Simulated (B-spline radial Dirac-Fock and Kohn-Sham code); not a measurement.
## X-ray emission lines of Ac⁵³⁺

System: actinium as Ac⁵³⁺, configuration [Ar] 3d10 4s2 4p6.

The run's input, task.json:

```json
{"items": [{
  "Z": 89,
  "q": 53,
  "cfg": [[1, 0, 2], [2, 0, 2], [2, 1, 6], [3, 0, 2], [3, 1, 6], [3, 2, 10], [4, 0, 2], [4, 1, 6]],
  "A": 227,
  "rrms": 5.6697,
  "do": ["binding"]
}]}
```

Command: `python xray_run.py task.json out`

These are calculated numbers from a radial finite-basis atomic code; the model is Dirac-Fock ΔSCF + Breit + QED. A line energy is the difference of two single-hole energies; the list is a selection of electric-dipole transitions between resolved j subshells. Correlation and solid-state effects are left out.

```csv
line,energy (keV),wavelength (Å)
Kβ2' (K-N3),106.408,0.11652
Kβ2'' (K-N2),106.154,0.11680
Kβ1 (K-M3),102.987,0.12039
Kβ3 (K-M2),102.218,0.12129
Kα1 (K-L3),90.895,0.13640
Kα2 (K-L2),87.677,0.14141
Lγ3 (L1-N3),19.495,0.63599
Lγ2 (L1-N2),19.241,0.64437
Lγ5 (L2-N1),18.317,0.67687
Lβ3 (L1-M3),16.074,0.77133
Lβ1 (L2-M4),15.831,0.78316
Lβ4 (L1-M2),15.305,0.81011
```
